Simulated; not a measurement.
All-electron atom: C V in 1s1.5 2s0.5 (fractional occupations, a model configuration). Method: non-relativistic Kohn-Sham, revPBE, spin-unpolarised, spherical densities, point nucleus; computed with a radial shooting solver on a logarithmic mesh with Libxc functionals.

Unscreened Slater integrals over Kohn-Sham orbitals (hartree). Empty in this configuration: 2p.

integral     value
F0(2s,2s)  0.77580
F0(2s,1s)   1.0846
G0(2s,1s)  0.10133
F0(2s,2p)  0.81577
G1(2s,2p)  0.47745
F0(1s,1s)   3.6049
F0(1s,2p)   1.1938
G1(1s,2p)  0.19378
F0(2p,2p)  0.87718
F2(2p,2p)  0.41927

Time and hardware: the calculation behind this took 0.05 s on one thread (processor not recorded).
